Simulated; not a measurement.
Reactions of `CCCCSC`.

Calculated with an electronic-structure code (gas phase, PBE0-D4/def2-TZVP geometries, no zero-point term in ΔE). CCSD(T)/CBS is the MP2 limit (def2-TZVPP, def2-QZVPP) plus CCSD(T) − MP2 in def2-TZVPP, frozen cores. This one scheme is used for every species. def2 core potentials past Kr. For Br, In outer-core shells are correlated without core-valence functions, which leaves a few kJ/mol of doubt a bond. Scalar relativity is left out up to krypton. One conformer a species, not always the lowest.

```csv
reaction,HF/CBS(def2) (eV)
`CCCCSC` + `CC(O)S` → `COC(C)S` + `CCCCS`,0.11
`CCCCSC` + `F[CH2][AlH2]` → `CC[CH](F)[AlH2]` + `CCSC`,-0.09
`CCCCSC` + ethane → `CCCSC` + propane,-0.01
`CCCCSC` + HBr → `CCCBr` + `CSC`,0.00
`CCCCSC` + `BO[SiH2]S` → `BO[SiH2]SC` + `CCCSC`,0.18
`CCCCSC` + `O[Si]Br` → `CO[Si]Br` + `CCCSC`,0.43
`CCCCSC` + H–F → `CCCCF` + CH₃SH,0.03
`CCCCSC` + `C[O][In]([OH])[SH]` → `C[O][In]([SH])[O]C` + `CCCCS`,0.43
`CCCCSC` + `OC(F)F` → `CCOC(F)F` + `CCSC`,0.25
`CCCCSC` + `[SiH3]S` → `CSCS[SiH3]` + propane,0.20
```

Give the CCSD(T)/CBS values in the same order. (An estimate is asked.)

The calculation gave: 0.24, -0.07, 0.00, 0.10, 0.13, 0.53, 0.45, 0.61, 0.42, 0.07 eV.

Largest T1 diagnostic: 0.016, for `C[O][In]([OH])[SH]`.

Wall times of runs on species here: PBE0-D4/def2-TZVP vibrational analysis (21 runs), 1.2 s to 4.7 min each. They ran on 2 to 4 threads of various AMD EPYC, Arm Neoverse and Intel Xeon processors (where recorded), plus one NVIDIA H100 GPU for one of the runs. Some shared hosts and GPUs; development build.
